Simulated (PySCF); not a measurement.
A PySCF script (with the pyscf-properties extension) for the NMR shieldings of `C(#C)[C@@H](F)[C+](CF)C(=C)F`, [C₇H₆F₃]+, on a GFN2-xTB geometry:

```python
import basis_set_exchange as bse
import numpy as np
from pyscf import gto, dft
from pyscf.prop import nmr

atoms = """
C     2.132641   -1.649994   -0.532612
C     1.477566   -1.180418    0.358931
C     0.740880   -0.569872    1.476764
F     1.532622    0.199631    2.259969
C    -0.136342    0.227941    0.583047
C     0.243725    1.632841    0.403338
F    -0.394713    2.278901   -0.593935
C    -1.249065   -0.419297   -0.028951
C    -2.175904    0.110700   -0.858009
F    -1.383033   -1.704081    0.325121
H     2.730370   -2.114701   -1.268449
H     0.253374   -1.333779    2.097247
H     0.035462    2.173994    1.349644
H     1.330656    1.739429    0.241431
H    -2.146428    1.128950   -1.207732
H    -2.999409   -0.511301   -1.181022
"""
names = dict.fromkeys(["C", "F", "H"], "pcSseg-1")
basis = {el: gto.basis.parse(bse.get_basis(n, elements=[el], fmt="nwchem")) for el, n in names.items()}
mol = gto.M(atom=atoms, basis=basis, charge=1, verbose=0)
mf = dft.RKS(mol, xc="PBE0")
mf.grids.level = 2
mf.grids.alignment = dft.numint.BLKSIZE   # the property module wants whole blocks of grid points
mf.conv_tol = 1e-9
mf.kernel()

calc = nmr.RKS(mf)   # GIAO
C = mf.mo_coeff
Co = C[:, mf.mo_occ > 0]
resp = mf.gen_response(singlet=True, hermi=2)
def vind(x):   # induced exchange potential for any number of trial vectors
    d = np.einsum("pi,xij,qj->xpq", C, 2 * x.reshape(-1, C.shape[1], Co.shape[1]), Co, optimize=True)
    return np.einsum("xpq,pi,qj->xij", resp(d - d.transpose(0, 2, 1)), C, Co, optimize=True).ravel()
mo1, _ = nmr.rhf.solve_mo1(calc, with_cphf=vind)
sigma = calc.kernel(mo1)
for i, s in enumerate(sigma):   # ppm
    print("%2d %-2s %9.2f" % (i, mol.atom_pure_symbol(i), np.trace(s) / 3))
```

Task: What are the results?

Result: 
```
 0 C      51.92
 1 C     109.06
 2 C      99.79
 3 F     378.41
 4 C     -35.03
 5 C      95.70
 6 F     413.68
 7 C      20.25
 8 C       7.86
 9 F     256.18
10 H      26.58
11 H      24.51
12 H      24.71
13 H      24.48
14 H      22.48
15 H      22.98
```

These numbers come from an equivalent density-fitted implementation of the same equations, which agrees with the script to about 0.01 ppm for H and up to a few tenths of a ppm for heavy atoms, so last digits may differ.

Task: Turn these shieldings into chemical shifts. δ = σ(ref) − σ, references computed at the same level: TMS for 13C (186.93 ppm) and 1H (31.72 ppm); CFCl3 for 19F (170.95 ppm).

Result: Averaging equivalent atoms: C 4: 222.0; C 8: 179.1; C 7: 166.7; C 0: 135.0; C 5: 91.2; C 2: 87.1; C 1: 77.9; F 9: -85.2; F 3: -207.5; F 6: -242.7; H 14: 9.23; H 15: 8.74; H 13: 7.24; H 11: 7.21; H 12: 7.01; H 10: 5.13 ppm. Unscaled 19F shifts against computed CFCl3 carry errors that often reach 10 to 50 ppm.

Size and cost of the density-fitted run: 200 basis functions, 26 s wall time on 1 thread of an x86-64 server CPU, shared host.
